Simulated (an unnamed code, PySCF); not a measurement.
Stretching the B1–H2 bond in CH7BO (SMILES B.CO) (multiplicity 1 held, fragments rigid). Energies count from the point at 1.208 Å.
Geometry at that point (charge 0, multiplicity 1):
```xyz
10

B     -1.286    -0.282    -0.600
H     -1.709    -0.752     0.430
H     -1.572     0.870    -0.785
H     -1.368    -1.002    -1.560
C      0.795     0.509     0.813
O      0.368    -0.216    -0.360
H      0.346     0.075     1.706
H      0.438     1.526     0.678
H      1.882     0.491     0.865
H      0.699    -1.123    -0.333
```

Restricted levels (R-, RO-) in cc, def2 and unpolarised 6-31G sets keep to the state of the molecule at rest. Unrestricted levels (U-) break spin symmetry where that is lower. Left out are points that failed, MP2 points that dive below the minimum, coupled-cluster points behind a jump of the amplitudes or a sharp parting from full CI or MRCI, small-basis points behind a change of solution, and semi-empirical points at long bonds. Levels need not reach the same state.

Rows in 6-31G* carry no dispersion term and start afresh at each structure (6-31G* with six Cartesian d functions).

The values were computed with the unnamed code with Gaussian orbitals; PySCF for 6-31G* rows. Each number belongs to the level named beside it.

Energies in kcal/mol.

```
R (Å)  U-HF/6-31G*  R-PBE/cc-pVTZ  R-BP86/6-31G*  U-B3LYP/cc-pVTZ
-----  -----------  -------------  -------------  ---------------
0.967          [?]           23.3           25.0             21.9
1.087          4.8            4.9            5.5              4.3
1.208          0.0            0.0            0.0              0.0
1.329          3.2            2.4            2.2              3.0
1.450         10.6            8.6            8.4              9.8
1.631          [?]           21.1           20.9             22.9
1.812         40.9           34.5           34.5             36.9
2.114          [?]           55.3           55.6             58.5
2.416         77.3           72.6           73.3             76.6
2.779         84.2           88.8           90.1             91.1
3.262         87.5          104.0          106.4            100.5
3.866         88.7          116.0       left out            105.6
```

Task: Some entries are withheld; supply them.

Result: 
- 1.631, U-HF/6-31G*: 25.2
- 2.114, U-HF/6-31G*: 64.6
- 0.967, U-HF/6-31G*: 24.1

Doubts at one or more of the structures used: a spin-contaminated determinant (U-HF/6-31G*, U-B3LYP/cc-pVTZ); a restricted determinant that unrestricted orbitals would lower (R-PBE/cc-pVTZ, R-BP86/6-31G*).
